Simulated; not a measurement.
Task: These are the eigenvalues of the occupied orbitals of an atom or ion with whole-number occupations (eV). Method: scalar-relativistic Kohn-Sham, r2SCAN, spin-polarised, spherical densities, finite nucleus; meta-GGA in the generalised Kohn-Sham scheme; Fermi nuclear charge, rms radius of each element as measured or else 0.836 A^(1/3) + 0.57 fm; computed with a radial shooting solver on a logarithmic mesh with Libxc functionals.

orbital  eigenvalue
1s        -192337.6
2s        -39194.27
2p        -29445.89
3s        -10517.65
3p        -7911.747
3d        -6324.689
4s        -3007.414
4p        -2162.919
4d        -1556.566
4f        -994.3846
5s        -776.0288
5p        -497.3554
5d        -276.4032
6s        -137.4405
5f         -73.6246
6p         -62.5897
7s          -9.6132
6d          -8.4068

Which element is it, and in what charge state? The configuration may be excited. Open shells, if any, are filled with parallel spins first.

Result: Z = 112, copernicium, charge 0: Cn in [Rn] 5f14 6d10 7s2. The list shows which subshells hold electrons but not how many an open one holds; the 1s level, -7068.3 hartree, gives Z - s = 118.9 by -(Z - s)^2/2, which with screening and relativity narrows Z to a few neighbours, and the depths of the outer levels then fix element, charge and occupations together.

The run behind this needed 0.36 s on one thread (processor not recorded).
